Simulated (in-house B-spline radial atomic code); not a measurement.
Rb⁺. Computed with a B-spline radial atomic code. Model: all-electron spherical atom, spin shells full or empty, radial basis limit, no spin-orbit coupling: exact exchange with a local potential (Slater, KLI or optimised effective potential, whose far tail is KLI's), no correlation.

Exchange potential has not reached -1/r at the last radius.

The run also made RPA and GW results, which its time includes.

The Slater potential averages the orbital exchange potentials with the orbital densities as weights, KLI adds orbital constants, and the optimised effective potential minimises the exact-exchange energy among local potentials. So their energies lie above Hartree-Fock in the order OEP, KLI, Slater. All fall off as −1/r, unlike LDA and GGA exchange.

Command:
```bash
python run_gw.py task.json out
```
Settings (nuclear radius in fm, other lengths in bohr, energies in hartree):
```
Z                      37
electrons              36
configuration          [Ar] 3d10 4s2 4p6
hamiltonian            x2c
method                 kli
lmax                   9
rms_radius             4.2036
spin_polarised         False
box_radius             23.78
intervals              105
```

Time taken, with all properties: 11 s on 1 thread of Arm Neoverse N1, on a shared host.

Given: hamiltonian one-electron scalar X2C; mean-field start exchange-only KLI.

Computed: energy above Hartree-Fock 15.616 millihartree.

```tsv
radius (bohr)	r times exchange potential (hartree bohr)
0.00135	-0.042498
0.00169	-0.053102
0.0021	-0.06581
0.00263	-0.082087
0.00328	-0.10179
0.00409	-0.12588
0.0051	-0.15512
0.00637	-0.19046
0.00795	-0.23204
0.00992	-0.27991
0.0124	-0.33367
0.0155	-0.39066
0.0193	-0.44575
0.0241	-0.49437
0.03	-0.52745
0.0375	?
0.0468	-0.5326
0.0584	-0.53946
0.0728	-0.60762
0.0909	-0.73351
0.113	-0.85863
0.142	-0.93746
0.177	-0.92871
0.22	-0.86462
0.275	-0.91582
0.343	-1.1413
0.429	?
0.535	-1.4039
0.667	-1.286
0.833	-1.0634
1.04	-1.0184
1.3	-1.2005
1.62	-1.3356
2.02	-1.3633
2.52	-1.3098
3.15	-1.2236
3.93	-1.1456
```

(1) What belongs in the row 0.0375?

(2) What belongs in the row 0.429?

| occupied | level (hartree) | Hartree-Fock level (hartree) |
| --- | --- | --- |
| 1s | -552.02 | -561.99 |
| 2s | -74.164 | -77.672 |
| 2p | ? | ? |
| 3s | -11.489 | -12.759 |
| 3p | -8.7974 | -9.7825 |
| 3d | -4.3376 | -4.8442 |
| 4s | -1.5899 | -1.7667 |
| 4p | -1.0066 | -1.0094 |

(3) What belongs in the row 2p?

```json
{"empty": "5s", "level (hartree)": "-0.40493"}
{"empty": "4d", "level (hartree)": "-0.33516"}
{"empty": "5p", "level (hartree)": "?"}
{"empty": "6s", "level (hartree)": "-0.18764"}
```

(4) What belongs in the row 5p?

## Answers

(1) r times exchange potential (hartree bohr): -0.53919.

(2) r times exchange potential (hartree bohr): -1.3463.

(3) level (hartree): -65.807; Hartree-Fock level (hartree): -68.686.

(4) level (hartree): -0.29613.

The highest level, 4p, differs from Hartree-Fock by +0.075 eV and the deepest, 1s, by +271 eV: a local potential can match the highest level but can't give each shell its own exchange.
